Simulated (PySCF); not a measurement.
Al(Cl)3(OH2) (AlCl3H2O), SMILES O.[Cl][Al]([Cl])[Cl] (of its parts, which are bonded in the computed structure), neutral, multiplicity 1. Atoms are numbered in the order given.

```xyz
7

Al     0.0266    -0.0548     0.0000
Cl     0.1679    -2.1548     0.0000
Cl     0.4765     0.9593     1.8149
Cl     0.4765     0.9593    -1.8149
O     -1.8935     0.3685     0.0000
H     -2.1267     0.8910    -0.7878
H     -2.1267     0.8910     0.7878
```
Charge 0, spin multiplicity 1.

The structure is a stationary point at B3LYP-D3(BJ)/def2-SVP. The structure was generated by enumeration; whether it is a known compound was not checked.

All values below come from r2SCAN/def2-TZVP (PySCF).

ESP charges are fitted to the potential on shells at 1.4 to 2.0 van der Waals radii. Atomic charges (e):

```tsv
atom	Mulliken	meta-Löwdin	IAO	ESP fit	Löwdin
Al1	0.55	0.87	0.97	0.50	-1.27
Cl2	-0.26	-0.35	-0.38	-0.22	0.28
Cl3	-0.30	-0.38	-0.40	-0.27	0.25
Cl4	-0.30	-0.38	-0.40	-0.27	0.25
O5	-0.45	-0.56	-0.61	-0.57	0.05
H6	0.38	0.39	0.41	0.41	0.22
H7	0.38	0.39	0.41	0.41	0.22
```
